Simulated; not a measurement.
All-electron atom: the nitrogen ion N2+ in [He] 2s2 3d1 (not the ground configuration). Method: Dirac Kohn-Sham, PBE, spin-unpolarised, spherical densities, finite nucleus; open shells fill j = l - 1/2 first; Fermi nuclear charge, rms radius 2.5582 fm; computed with a radial shooting solver on a logarithmic mesh with Libxc functionals.

Normalised radial functions P(r) = r R(r) (large component), r in bohr:

r,1s1/2
0.01819,0.5651
0.02586,0.7612
0.03677,1.0025
0.05186,1.2727
0.07375,1.5548
0.104,1.7810
0.1479,1.8795
0.2103,1.7598
0.2967,1.4058
0.4218,0.8900
0.5998,0.4089
0.8461,0.1253
1.203,0.0202
1.697,0.0015
2.413,0.0000
3.431,0.0000
4.84,0.0000
6.882,0.0000
9.707,0.0000

1s1/2: eigenvalue -441.06 eV, 0 radial nodes, <r> = 0.229 bohr, 90 % of the charge inside 0.410 bohr.

Time and hardware: the calculation behind this took 0.04 s of wall time on one thread (processor not recorded).
